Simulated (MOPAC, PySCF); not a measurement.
[Au(CNH)(CN)], neutral singlet in the gas phase. 

Cartesian coordinates (Å):
```xyz
6

Au    -0.0044     0.1545     0.1439
N     -0.0659     2.4482     2.2771
C     -0.0430     1.5866     1.4759
H     -0.0858     3.1892     2.9661
C      0.0350    -1.3004    -1.2096
N      0.0586    -2.1623    -2.0113
```
Charge 0, spin multiplicity 1.

All levels are single points at this geometry (PBE-D3(BJ)/def2-SVP); Pople sets use spherical d functions. Orbital energies aren't observables, and empty levels follow the basis.

B3LYP/6-311+G** (LANL2DZ on Au) in PySCF gives gap (eV) = 5.65.

Estimate the gap (eV) from each of these levels: B3LYP-D3(BJ)/def2-TZVP in PySCF; PBE-D3(BJ)/def2-TZVP in PySCF; TPSSh-D3(BJ)/def2-TZVP in PySCF; B3LYP/6-31G* (LANL2DZ on Au) in PySCF; B3LYP/LANL2DZ in PySCF; SVWN5/6-31G* (LANL2DZ on Au) in PySCF; PM6 in MOPAC; PM7 in MOPAC.


```csv
level,gap (eV)
B3LYP-D3(BJ)/def2-TZVP in PySCF,5.73
PBE-D3(BJ)/def2-TZVP in PySCF,4.13
TPSSh-D3(BJ)/def2-TZVP in PySCF,5.08
B3LYP/6-31G* (LANL2DZ on Au) in PySCF,5.63
B3LYP/LANL2DZ in PySCF,5.77
SVWN5/6-31G* (LANL2DZ on Au) in PySCF,4.03
PM6 in MOPAC,9.19
PM7 in MOPAC,10.27
```
